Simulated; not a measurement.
PBE-D3(BJ) against B3LYP (VWN5)-D3(BJ) for C2H7F2Si2 (charge +1), multiplicity 1. Each level is taken at its own relaxed geometries (where no basis is named, def2-TZVP; DFT functionals carry a dispersion term only where D3 is named).

The structure compared is the lowest at B3LYP (VWN5)-D3(BJ) among those that both levels reach and that pass the checks made (modes over 15 cm⁻¹, clear bonding, no singlet with degenerate open orbitals and, where defined, T1 under 0.022 for singlets or 0.03 for open shells and <S²> within 0.1 of the pure value). Its geometry at B3LYP (VWN5)-D3(BJ):

```xyz
13

Si    -1.4632     0.8162    -0.2349
C      1.0884    -0.3194    -0.4701
F      0.7461    -0.9164     2.3261
Si     0.3706    -1.3677     0.8703
C      0.3686     1.0655    -0.4753
F     -1.2671    -0.7036     0.7312
H     -2.2321     0.3015    -1.3727
H     -2.1907     1.6724     0.7050
H      2.1659    -0.1946    -0.3455
H      0.9424    -0.8370    -1.4236
H      0.1506    -2.8067     0.7655
H      0.7486     1.6953     0.3326
H      0.5718     1.5944    -1.4088
```
Charge +1, spin multiplicity 1.

```
quantity                                                                                                                    PBE-D3(BJ)  B3LYP (VWN5)-D3(BJ)  PBE-D3(BJ) − B3LYP (VWN5)-D3(BJ)
--------------------------------------------------------------------------------------------------------------------------  ----------  -------------------  --------------------------------
formed Si–Si, Si–H (bonds: 1 C–C, 2 C–F, 2 C–H, 2 C–Si, 6 H–Si, 1 Si–Si) (C1) above F[Si@@H]1CC[SiH2][F+]1 (C1) (kcal/mol)        98.4                106.3                              -7.9
formed Si–H, C–Si (bonds: 2 C–F, 3 C–H, 3 C–Si, 5 H–Si, 1 Si–Si) (C1) above F[Si@@H]1CC[SiH2][F+]1 (C1) (kcal/mol)                98.9                108.2                              -9.3
mean C–C bond (Å)                                                                                                                1.559                1.561                            -0.002
mean C–H bond (Å)                                                                                                                1.101                1.093                            +0.009
mean C–Si bond (Å)                                                                                                               1.862                1.856                            +0.006
shortest F–Si bond (Å)                                                                                                           1.582                1.570                            +0.013
longest F–Si bond (Å)                                                                                                            1.825                1.812                            +0.013
mean Si–H bond (Å)                                                                                                               1.479                1.464                            +0.015
highest mode (cm⁻¹)                                                                                                               3042                 3099                               -58
harmonic zero-point energy (kcal/mol)                                                                                            53.84                55.54                             -1.70
```

The isomer in the first row is reached from a start drawn as FC(F)[C@@H]([SiH2+])[SiH3], and the one in the second row from [CH2+][Si@@H]([SiH3])C(F)F; "formed" lists the bonds gained relative to that drawing. In both, one hydrogen ends up bridging the two silicon atoms.

From some starts the two end differently, for example:
- F[CH+][Si@@H](F)C[SiH3]: PBE-D3(BJ) gives lost Si–H; formed Si–Si, Si–H, C–H (bonds: 1 C–F, 4 C–H, 3 C–Si, 1 F–Si, 4 H–Si, 1 Si–Si) (C1 minimum); B3LYP (VWN5)-D3(BJ) gives F[Si@@H]1C[F+][SiH2]C1 (C1 minimum, +39.3 kcal/mol above the structure compared).
- FC[Si+](F)C[SiH3]: PBE-D3(BJ) gives formed Si–Si, Si–H (bonds: 1 C–F, 4 C–H, 3 C–Si, 1 F–Si, 4 H–Si, 1 Si–Si) (C1 minimum); B3LYP (VWN5)-D3(BJ) keeps the bonds as drawn (C1 minimum, +66.5 kcal/mol above the structure compared).

Energy differences are electronic, without zero-point terms. The ab initio and DFT runs are restricted. Only some starts were tried; other isomers or loose complexes may lie lower. Modes are matched by rank, not by symmetry. 

B3LYP (VWN5)-D3(BJ) is itself an approximate functional, so these are differences between two approximations. Differences are taken before rounding.
Bonds are judged by distance (1.2 times the sum of covalent radii, 1.32 for bridging hydrogen, 1.5 where pieces are held stiffly; atoms across a flat four-ring of two O, N, S or halogen bridges, and doubly bridged s-block atoms, are not joined).
